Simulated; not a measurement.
Reaction (cleavage of the Ge–Ge bond): `[GeH3][GeH3]` + `C=C[SiH2]S` → `C=C[SiH2][S][GeH3]` + GeH₄

Program: an electronic-structure code. Geometries: PBE0-D4/def2-TZVP. ΔE: electronic, gas phase. CCSD(T)/CBS adds triple-zeta CCSD(T) − MP2 to the extrapolated MP2 energy (def2 sets, frozen cores). Functionals use def2-TZVPP. For Ge outer-core shells are correlated without core-valence functions, which leaves a few kJ/mol of doubt a bond. Scalar relativity is left out up to krypton. Each species was taken in one conformer, which may not be the lowest.

| level | ΔE (kcal/mol) | difference from CCSD(T)/CBS |
| --- | --- | --- |
| revPBE-D4 | -5.1 | -0.2 |
| PBE0-D4 | -4.5 | 0.4 |
| r2SCANh-D4 | -4.6 | 0.3 |
| r2SCAN0-D4 | -4.7 | 0.2 |
| ωB97M-V | -5.0 | -0.1 |
| B2PLYP | -3.7 | 1.2 |
| BLYP | -1.0 | 3.9 |
| r2SCAN | -4.0 | 0.9 |
| r2SCANh | -4.1 | 0.8 |
| BHLYP | -3.2 | 1.7 |
| HF/def2-SVP | -5.2 | -0.3 |
| MP2/def2-SVP | -6.6 | -1.7 |
| CCSD/def2-SVP | -5.1 | -0.2 |
| HF/def2-TZVPP | -4.4 | 0.5 |
| SCS-MP2/def2-TZVPP | -5.8 | -0.9 |
| CCSD/CBS(def2) | -4.3 | 0.6 |
| CCSD(T)/CBS | -4.9 | 0 |

Largest T1 diagnostic among the species: 0.012.

From PBE to PBE0 (25 % exact exchange), in def2-TZVPP and without D4, ΔE moves by −0.8 kcal/mol. Leaving LDA and LC-ωPBE aside and taking each functional with its dispersion term where it has one, the values, not all of them listed here, spread over 3.0 kcal/mol, from B97M-V to B2PLYP. LDA lies −1.3 kcal/mol from PBE without D4.

CCSD(T)/CBS has its own doubt, a few kJ/mol and more with outer-core shells, so smaller differences from it don't rank the levels.

Wall-clock times of runs on species here (5 to 13 atoms): revPBE-D4/def2-TZVPP single point (4 runs), 0.65 to 3.1 s each on 2 to 3 threads, plus one NVIDIA H100 GPU for one of the runs; PBE0-D4/def2-TZVP vibrational analysis (4 runs), 17 s to 3.6 min each on 2 to 3 threads, plus one NVIDIA H100 GPU for one of the runs. The processor was Arm Neoverse V1 (where recorded). Some hosts and some GPUs were shared with other jobs. The program was a development build.
